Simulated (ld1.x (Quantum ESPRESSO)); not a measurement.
## Np (Z = 93), TM: configuration errors across variants

- Element: neptunium
- Generator: ld1.x (Quantum ESPRESSO) 7.5
- Type: norm-conserving Troullier–Martins (Kleinman–Bylander form)
- Functional: PBE
- Relativity: scalar-relativistic
- Frozen core: [Xe] 4f14 5d10
- Valence charge: 15
- Reference configuration: 5f4 6s2 6p6 6d1 7s0 7p0 (charge +2)
- Partial waves: 6s (bound): rc 2.25 bohr; 6p (bound): rc 1.90 bohr; 6d (bound): rc 3.45 bohr; 5f (bound): rc 1.20 bohr
- Local potential: the f channel
- Core correction: a·sin(br)/r model core inside 0.60 bohr

All-electron excitation energies from the reference (eV): (1) 5f4 6s2 6p6 6d0 7s0 7p0 18.348; (2) 5f5 6s2 6p6 6d1 7s0 7p0 -11.756; (3) 5f3 6s2 6p6 6d0 7s0 7p0 52.551.

Tests that are not counted but printed errors over 1 eV. “base”: 5f4 6s2 6p6 6d1 7s2 7p0 (solver errors, printed error -1524 eV); 5f3 6s2 6p6 6d2 7s1 7p0 (solver errors, printed error -843 eV); 2 more. “all radii but the core radius scaled by about 0.81 (s 1.82, p 1.54, d 2.80, f 0.98 bohr)”: 5f4 6s2 6p6 6d1 7s2 7p0 (pseudo-atom not self-consistent, printed error -1582 eV); 5f3 6s2 6p6 6d2 7s1 7p0 (solver errors, printed error -1446 eV); 2 more. “all radii but the core radius scaled by about 0.88 (s 1.98, p 1.68, d 3.04, f 1.06 bohr)”: 5f4 6s2 6p6 6d1 7s2 7p0 (solver errors, printed error -1595 eV); 5f3 6s2 6p6 6d2 7s1 7p0 (solver errors, printed error -584 eV); 2 more. “all radii but the core radius scaled by about 1.03 (s 2.32, p 1.96, d 3.56, f 1.24 bohr)”: 5f4 6s2 6p6 6d1 7s2 7p0 (solver errors, printed error -1592 eV); 5f3 6s2 6p6 6d2 7s1 7p0 (solver errors, printed error -726 eV); 2 more. “all radii but the core radius scaled by about 1.09 (s 2.44, p 2.06, d 3.76, f 1.30 bohr)”: 5f4 6s2 6p6 6d1 7s2 7p0 (solver errors, printed error -1605 eV); 5f3 6s2 6p6 6d2 7s1 7p0 (solver errors, printed error -29.4 eV); 2 more.

A true bound ghost makes a file unfit for plane-wave use even where its test errors are small: the radial tests pick states by their node count and pass the ghost by. Where a test does run into it, the solver fails or the error is huge.

Errors AE − PS in meV (a dash: test not solved or not reliable):

```tsv
change	(1)	(2)	(3)	bound ghosts
base	-16	-71	+33	s, p, d
all radii but the core radius scaled by about 0.81 (s 1.82, p 1.54, d 2.80, f 0.98 bohr)	-14	-76	+52	s, p, d
all radii but the core radius scaled by about 0.88 (s 1.98, p 1.68, d 3.04, f 1.06 bohr)	-15	-76	+30	s, p, d
all radii but the core radius scaled by about 1.03 (s 2.32, p 1.96, d 3.56, f 1.24 bohr)	-16	-70	+38	s, p, d
all radii but the core radius scaled by about 1.09 (s 2.44, p 2.06, d 3.76, f 1.30 bohr)	-14	-69	+56	s, p, d
all radii but the core radius scaled by about 1.17 (s 2.64, p 2.22, d 4.04, f 1.40 bohr)	-6.6	-69	+99	s, p, d
all radii but the core radius scaled by about 1.25 (s 2.82, p 2.38, d 4.34, f 1.50 bohr)	+8.6	-75	+167	s, p, d
all radii but the core radius scaled by about 1.30 (s 2.92, p 2.48, d 4.50, f 1.56 bohr)	+16	-77	+201	s, p, d
all radii but the core radius scaled by about 1.39 (s 3.14, p 2.64, d 4.80, f 1.68 bohr)	+45	-113	+292	s, p, d
```

(1) Give the same row for: all radii but the core radius scaled by about 0.75 (s 1.68, p 1.42, d 2.58, f 0.90 bohr).

Answers

(1) -14, -65, +98; bound ghosts: s, p, d. Not counted: 5f4 6s2 6p6 6d2 7s1 7p0 (solver errors, printed error -1578 eV); 5f4 6s2 6p6 6d1 7s2 7p0 (solver errors, printed error -1383 eV); 2 more.

Time and hardware: 10 timed runs behind this took 3.6 to 6 s of wall time each (median 4.3 s), on one thread (processor not recorded).
